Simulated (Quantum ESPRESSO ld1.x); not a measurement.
The numbers below are computed, except where a source is named.
Numerical settings for neutral uranium, [Rn] 5f3 6d1 7s2. Level of theory: scalar-relativistic Kohn-Sham, relativistic LDA (MacDonald-Vosko exchange, VWN5 correlation), spin-unpolarised, spherical densities, point nucleus (ld1.x of Quantum ESPRESSO 7.5). With the defaults (dx = 0.008, xmin = -8.0, rmax = 100, beta = 0.2, tr2 = 1e-14) the mesh has 2141 points, the cycle takes 33 iterations, E = -27899.640865 hartree and the 6d eigenvalue is -0.09141 hartree. The mesh is r = exp(xmin + i dx)/Z up to rmax; beta is the mixing and tr2 the threshold. One setting is changed at a time.

| change | mesh points | iterations | change of E (mhartree) | change of e(6d) (mhartree) |
|---|---|---|---|---|
| dx = 0.005 | 3427 | 33 | +0.018 | 0.000 |
| dx = 0.08 | 215 | 33 | -173.254 | +0.126 |
| xmin = -4 | 1641 | 30 | +7731.246 | -0.152 |
| xmin = -5 | 1767 | 25 | +697.762 | -0.014 |
| rmax = 8 | 1827 | 46 | +4.320 | +6.390 |
| rmax = 15 | 1905 | 29 | +0.007 | +0.024 |
| beta = 0.05 | 2141 | 183 | +0.008 | 0.000 |
| beta = 0.5 | 2141 | 19 | +0.005 | 0.000 |
| tr2 = 0.0001 | 2141 | 9 | -18.300 | -0.353 |
| tr2 = 1e-06 | 2141 | 11 | +11.991 | +0.197 |

Run times: 11 timed runs behind this took 0.6 to 2.1 s of wall time each (median 0.81 s), on one thread (processor not recorded).
